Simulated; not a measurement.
Values are calculated unless marked as measured or tabulated.
The actinium ion Ac3+, configuration [Rn].

Code: a radial shooting solver on a logarithmic mesh with Libxc functionals. Model: Dirac Kohn-Sham, PBE, spin-unpolarised, spherical densities, finite nucleus; Fermi nuclear charge, rms radius 5.6697 fm.

Energy parts (Ry):
total: -51544.3891
kinetic: 62001.1529
electron-nucleus: -131879.0425
Hartree: 19233.0510
exchange-correlation: -899.5504

Orbitals (lengths in bohr, moments of r in powers of bohr; <r^-3> diverges for s and p1/2; r(90%) holds 90 % of the orbital's charge):
orbital  occ.  eigenvalue (Ry)      <r>  <r^-3>  r(90%)      <r^2>  small-component weight
1s1/2       2        -7848.109  0.01434       -  0.0265  0.0002874                1.18e-01
2s1/2       2        -1448.731  0.05946       -  0.0938   0.004257                2.76e-02
2p1/2       2        -1396.633  0.04833       -  0.0815   0.002951                2.77e-02
2p3/2       4        -1157.801  0.05815   31330  0.0945   0.004120                2.38e-02
3s1/2       2        -362.4101   0.1547       -   0.228    0.02752                9.42e-03
3p1/2       2        -338.4950   0.1455       -   0.220    0.02479                9.38e-03
3p3/2       4        -283.9628   0.1632    7660   0.244    0.03097                8.22e-03
3d3/2       4        -245.2039   0.1410    1358   0.219    0.02335                8.11e-03
3d5/2       6        -233.9514   0.1463    1065   0.226    0.02500                7.81e-03
4s1/2       2        -91.23384   0.3376       -   0.484     0.1288                3.37e-03
4p1/2       2        -80.52348   0.3365       -   0.488     0.1290                3.27e-03
4p3/2       4        -66.55509   0.3724    1980   0.538     0.1575                2.82e-03
4d3/2       4        -49.24874   0.3710   326.3   0.550     0.1587                2.61e-03
4d5/2       6        -46.65853   0.3819   249.2   0.566     0.1680                2.50e-03
4f5/2       6        -23.98253   0.3761   59.82   0.587     0.1665                2.16e-03
4f7/2       8        -23.33014   0.3816   56.22   0.595     0.1714                2.11e-03
5s1/2       2        -20.81030   0.7151       -    1.01     0.5717                1.04e-03
5p1/2       2        -16.77262   0.7479       -    1.07     0.6283                9.45e-04
5p3/2       4        -13.63919   0.8278   442.0    1.18     0.7693                7.97e-04
5d3/2       4         -7.73301   0.9442   58.25    1.38      1.014                6.11e-04
5d5/2       6         -7.27877   0.9737   43.89    1.42      1.078                5.79e-04
6s1/2       2         -4.54334    1.592       -    2.26      2.826                2.45e-04
6p1/2       2         -3.40804    1.778       -    2.54      3.536                1.96e-04
6p3/2       4         -2.89092    1.984   71.68    2.84      4.401                1.59e-04

The highest occupied level is 6p3/2 at -39.333 eV. Summed over all electrons, <r^2> = 52.00 bohr^2, which gives a Langevin (diamagnetic) susceptibility term of -41.2 x 10^-6 cm^3/mol. The electron density at the nucleus is 4.846e+06 e/bohr^3.

Time and hardware: the run behind this took 0.16 s of wall time on one thread (processor not recorded).
